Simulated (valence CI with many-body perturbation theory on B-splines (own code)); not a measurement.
**Isoelectronic trend, 7 electrons, Pb75+ to Og111+**

Computed by valence CI with perturbative core correlation (CI+MBPT): five valence electrons over a frozen Dirac-Fock core [He], a basis of 9 s, 9 p, 8 d, 6 f, 3 g, 1 h functions for each j, with the one-electron correlation potential Σ1, the two-electron term Σ2, the three-electron term Σ3, Breit, model QED; selected CI, second order for the rest (own B-spline code, finite nucleus). Basis and details of the method differ along the sequence, and some ions are missing.

Excitation energies in eV above the lowest level of each ion. Labels name the leading LS component, so a column can jump where levels mix; a blank means that no level of the computed list carries the label, and where several do, the lowest of them is shown. The ionisation energies from NIST are mostly theoretical or semi-empirical. By estimate, excited configurations hold to about 0.1 % in light ions and 0.5 % in heavy ones, terms of the ground configuration to 0.5 to 2 %, and small fine-structure intervals to 10 cm⁻¹ or more; near the neutral end and where shells cross, configurations can be misplaced by 0.1 to 0.6 eV.

```
   Ion     Lowest level  IE (eV)  IE, NIST (eV)  2s2 2p3 4S°_3/2  2s2 2p3 2D°_5/2  2s 2p4 2S_1/2  2s 2p4 2P_3/2  2s 2p4 4P_3/2  2s 2p4 2P_1/2  2s2 2p2 3p 2P°_3/2
 Pb75+  2s2 2p3 2P°_3/2    20756    20750 ± 100             2253             2276           2786           2788           4950           5072               11620
 Rn79+  2s2 2p3 2P°_3/2    22997    22990 ± 140             2833             2856           3409           3411           6147           6278               12850
 Ac82+  2s2 2p3 2P°_3/2    24758    24760 ± 170             3348             3370           3959           3960           7208           7345               13820
 Cm89+  2s2 2p3 2P°_3/2    29136    29100 ± 300             4882             4902           5575           5577          10350          10500               16220
 Es92+  2s2 2p3 2P°_3/2    31131    31100 ± 400             5715             5733           6443           6445          12050          12210               17320
 No95+  2s2 2p3 2P°_3/2    33196    33200 ± 400             6676             6693           7438           7440          14000          14170               18440
 Db98+  2s2 2p3 2P°_3/2    35334    35300 ± 500             7789             7804           8580           8583          16250          16430               19610
Hs101+  2s2 2p3 2P°_3/2    37545    37500 ± 500             9079             9093           9894           9897          18860          19040               20820
Rg104+  2s2 2p3 2P°_3/2    39830                           10580            10590          11400          11400          21860          22050               22060
Mc108+  2s2 2p3 2P°_3/2    42993                           12980            12990          13780          13780          26640          26840               23770
Og111+  2s2 2p3 2P°_3/2    45453                           15140            15150          15880          15890          30920          31130               25100
```

Q: Does the computed ground configuration or its J change in this range?

A: No, it stays 2s2 2p3 with J = 3/2; its leading component is 49 % 2P° at the start and 50 % 2P° at the end, where the leading jj configuration holds 100 %.

Shares of the ionisation energy in eV, for some of the ions:

```csv
Ion,Σ1,Σ2,Σ3,Breit,QED
Pb75+,0.307,0.240,-0.199,-18.9,-3.87
Ac82+,0.302,0.302,-0.221,-23.7,-5.88
Es92+,0.291,0.403,-0.262,-31.3,-10.1
Db98+,0.283,0.476,-0.294,-36.2,-13.5
Rg104+,0.274,0.582,-0.335,-41.4,-17.8
Og111+,0.257,0.542,-0.397,-47.3,-24.0
```

Time and hardware: 11 timed runs behind this needed 91 s to 3.6 min of wall time each (median 2.7 min), on one thread of various AMD EPYC and Arm Neoverse processors. The hosts were shared with other jobs.
